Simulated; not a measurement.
Basis sets compared for Nb(NEt)(OMe)3 (C5H14NNbO3). Charge 0, multiplicity 1. Geometry r2SCAN-D4/def2-SVP. The program on 2 threads of AMD EPYC 7R13 on a shared host and a share (18 GiB) of an NVIDIA H100 80GB HBM3; times are rough, and most runs start from earlier orbitals.

```xyz
24

Nb    0.393    0.689   -0.715
N    -0.500   -0.108    0.589
C    -1.194   -0.795    1.629
C    -0.722   -2.239    1.796
H    -1.063   -0.255    2.587
H    -2.283   -0.786    1.422
H    -1.277   -2.745    2.602
H    -0.872   -2.803    0.863
H     0.351   -2.270    2.042
O     2.230    0.213   -0.548
C     3.152   -0.535    0.188
H     3.504   -1.402   -0.400
H     2.711   -0.912    1.130
H     4.032    0.083    0.440
O     0.148    2.570   -0.531
C    -0.477    3.558    0.233
H    -1.060    3.121    1.066
H    -1.164    4.153   -0.395
H     0.274    4.246    0.660
O    -0.320    0.065   -2.370
C    -1.268   -0.785   -2.946
H    -1.850   -1.326   -2.177
H    -0.772   -1.530   -3.594
H    -1.972   -0.206   -3.570
```

In the def2 sets Nb takes a core potential; there is no spin–orbit coupling. Single mean-field runs in def2-TZVP are fitted with def2-universal-jkfit.

Binding counts from free atoms (Nb sextet, N quartet, C triplet, H doublet, O triplet) in the same basis, without a counterpoise term.

```csv
level,functions,energy (Eh),HOMO (eV),LUMO (eV),binding per atom (eV),wall time
PBE-D4/def2-SVP,227,-535.6410,-5.63,-0.64,4.39,1.9 s
PBE0-D4/def2-SVP,227,-535.6237,-6.96,0.15,4.26,2.2 s
```

Task: Estimate the rows for PBE-D4/def2-TZVP, PBE0-D4/def2-TZVP (with forces).

Result: 
```json
{"level": "PBE-D4/def2-TZVP", "functions": "403", "energy (Eh)": "-536.1965", "HOMO (eV)": "-5.74", "LUMO (eV)": "-0.80", "binding per atom (eV)": "4.33", "wall time": "2.3 s"}
{"level": "PBE0-D4/def2-TZVP (with forces)", "functions": "403", "energy (Eh)": "-536.1723", "HOMO (eV)": "-7.02", "LUMO (eV)": "0.01", "binding per atom (eV)": "4.21", "wall time": "4 s"}
```
